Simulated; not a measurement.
Gas-phase reaction 2 R1 → P1, each structure at its B3LYP-D3(BJ)/def2-TZVP stationary point, reached from a drawn start (curvature not checked).
P1, F2H2 (SMILES F.F) (charge 0, multiplicity 1):
```xyz
4

F     -0.4738    -0.0342     0.9609
H      0.2875     0.0208     1.4884
H     -0.1137    -0.0082    -0.8075
F      0.3000     0.0216    -1.6419
```
R1, HF (SMILES F) (charge 0, multiplicity 1):
```xyz
2

F      0.000     0.000     0.462
H      0.000     0.000    -0.462
```

P less R. No zero-point or thermal terms. One arrangement of each flexible species, with no search for the lowest. No counterpoise correction.

Frozen-core correlation throughout.

Programs: an electronic-structure code (Gaussian orbitals). No computed number here is a measurement.

Total energies in hartree:

```json
[
 {"structure": "P1", "PBE/def2-TZVPPD": "-200.800854", "B3LYP/def2-TZVPPD": "-200.997447", "CCSD(T)/aug-cc-pVQZ": "-200.762146"},
 {"structure": "R1", "PBE/def2-TZVPPD": "-100.396644", "B3LYP/def2-TZVPPD": "-100.495201", "CCSD(T)/aug-cc-pVQZ": "-100.377334"}
]
```

Question: Work out the reaction energy at each level in kcal/mol (1 hartree = 627.50947 kcal/mol), and say how far PBE/def2-TZVPPD lies from CCSD(T)/aug-cc-pVQZ.

Answer: 
- PBE/def2-TZVPPD: (-200.800854) − 2 × (-100.396644) = -0.007566 hartree = -4.75 kcal/mol
- B3LYP/def2-TZVPPD: (-200.997447) − 2 × (-100.495201) = -0.007045 hartree = -4.42 kcal/mol
- CCSD(T)/aug-cc-pVQZ: (-200.762146) − 2 × (-100.377334) = -0.007478 hartree = -4.69 kcal/mol
PBE/def2-TZVPPD less CCSD(T)/aug-cc-pVQZ: -0.06 kcal/mol. CCSD(T)/aug-cc-pVQZ is the level counted from, the highest shown, and no exact or measured value.

The program is a code for electronic structure.
